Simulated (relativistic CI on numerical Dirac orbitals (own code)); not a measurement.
# Magnetism of Md2+, 5f13, in a crystal field

Calculated by Dirac-Coulomb-Breit CI, separate exchange-only KLI orbitals for each configuration, model QED (radiative potential, 1s self-energy scaled to tabulated hydrogen-like ionisation energies), valence Slater integrals scaled by 0.75, one configuration in a parametric crystal field (own radial code).

Field parameters in Wybourne normalisation; cubic f-shell fields have B⁴₄ = √(5/14) B⁴₀ and B⁶₄ = −√(7/2) B⁶₀. The field is a parameter set, without covalency.

S is read from ⟨S²⟩ = S(S + 1).

Powder χT (cm³ K mol⁻¹) by Van Vleck's formula, with temperature-independent terms:

| Field | 2 K | 5 K | 10 K | 20 K | 50 K | 100 K | 200 K | 300 K |
| --- | --- | --- | --- | --- | --- | --- | --- | --- |
| C2v, B20 = -640, B22 = -110, B40 = -890, B42 = 120, B44 = 1030, B60 = -780, B62 = 250, B64 = 860, B66 = -830 cm⁻¹ | 0.976 | 0.992 | 1.02 | 1.07 | 1.23 | 1.49 | 1.92 | 2.18 |
| C2v, B20 = -650, B22 = -260, B40 = 1400, B42 = -530, B44 = -760, B60 = 810, B62 = 500, B64 = -210, B66 = 220 cm⁻¹ | 1.55 | 1.56 | 1.58 | 1.62 | 1.74 | 1.93 | 2.2 | 2.34 |
| D3h, B20 = 200, B40 = -80, B60 = -720, B66 = 610 cm⁻¹ | 0.426 | 0.511 | 0.653 | 0.934 | 1.63 | 2.15 | 2.43 | 2.51 |
| D3h, B20 = 620, B40 = -1300, B60 = -1010, B66 = 380 cm⁻¹ | 0.405 | 0.46 | 0.551 | 0.735 | 1.25 | 1.78 | 2.22 | 2.38 |
| D3h, B20 = 1410, B40 = -1070, B60 = -820, B66 = 1040 cm⁻¹ | 0.402 | 0.451 | 0.531 | 0.692 | 1.17 | 1.79 | 2.26 | 2.4 |
| Oh, B40 = -4010, B60 = -880 cm⁻¹ | 1.12 | 1.13 | 1.14 | 1.17 | 1.25 | 1.4 | 1.67 | 1.9 |

Question: For D3h, B20 = 1410, B40 = -1070, B60 = -820, B66 = 1040 cm⁻¹: what effective moment follows at 300 K?

Answer: μ_eff = √(8χT) = 4.38 μB. The LS value g√(J(J + 1)) of the free ion's ²F°7/2 level is 4.54 μB.
